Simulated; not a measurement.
Values are calculated unless marked as measured or tabulated.
At14+, configuration [Xe] 4f14 5d3.

Code: a radial shooting solver on a logarithmic mesh with Libxc functionals. Model: scalar-relativistic Kohn-Sham, LDA (Slater exchange, VWN5 correlation), spin-polarised, spherical densities, finite nucleus; open shells are filled with parallel spins first (spin-orbit coupling, left out, can overturn this in heavy ions); Fermi nuclear charge, rms radius 5.5391 fm.

Energy parts (eV):
part                       energy
total                  -620049.17
kinetic                 707896.82
electron-nucleus      -1534577.83
Hartree                 217221.67
exchange-correlation    -10589.83

Orbitals (lengths in bohr, moments of r in powers of bohr; r(max) is where P^2 peaks):
| orbital | occ. | eigenvalue (eV) | <r> | r(max) |
|---|---|---|---|---|
| 1s up | 1 | -96055.02 | 0.01530 | 0.009311 |
| 1s down | 1 | -96055.00 | 0.01530 | 0.009311 |
| 2s up | 1 | -17639.19 | 0.06435 | 0.05437 |
| 2s down | 1 | -17638.64 | 0.06435 | 0.05437 |
| 2p up | 3 | -15055.82 | 0.05884 | 0.04556 |
| 2p down | 3 | -15055.35 | 0.05884 | 0.04556 |
| 3s up | 1 | -4504.524 | 0.1660 | 0.1534 |
| 3s down | 1 | -4504.223 | 0.1660 | 0.1534 |
| 3p up | 3 | -3771.182 | 0.1685 | 0.1542 |
| 3p down | 3 | -3770.866 | 0.1685 | 0.1542 |
| 3d up | 5 | -3055.032 | 0.1528 | 0.1256 |
| 3d down | 5 | -3054.597 | 0.1528 | 0.1256 |
| 4s up | 1 | -1260.475 | 0.3630 | 0.3433 |
| 4s down | 1 | -1259.914 | 0.3630 | 0.3433 |
| 4p up | 3 | -1019.643 | 0.3878 | 0.3633 |
| 4p down | 3 | -1019.071 | 0.3878 | 0.3633 |
| 4d up | 5 | -751.0635 | 0.4049 | 0.3678 |
| 4d down | 5 | -750.3912 | 0.4047 | 0.3678 |
| 4f up | 7 | -456.8520 | 0.4128 | 0.3256 |
| 4f down | 7 | -456.0744 | 0.4120 | 0.3256 |
| 5s up | 1 | -437.3863 | 0.7627 | 0.7255 |
| 5s down | 1 | -434.4330 | 0.7608 | 0.7238 |
| 5p up | 3 | -362.6840 | 0.8427 | 0.7981 |
| 5p down | 3 | -359.3376 | 0.8411 | 0.7961 |
| 5d up | 3 | -275.2181 | 0.9609 | 0.8993 |
| 5d down | 0 | -271.6452 | 0.9607 | 0.8973 |

The highest occupied level is 5d up at -275.22 eV. For comparison, the ionisation energy in NIST's Atomic Spectra Database is 287 eV (theoretical). In exact Kohn-Sham theory the highest level is minus the ionisation energy, but local and semilocal functionals leave it too shallow, through self-interaction and a potential that decays too fast; potentials with the right tail come closer. The electron density at the nucleus is 3.79e+06 e/bohr^3 (large components only). Summed over all electrons, <r^2> = 15.74 bohr^2, which gives a Langevin (diamagnetic) susceptibility term of -12.5 x 10^-6 cm^3/mol. Spin moment in Bohr magnetons: 3.

The run behind this took 0.27 s on one thread (processor not recorded).
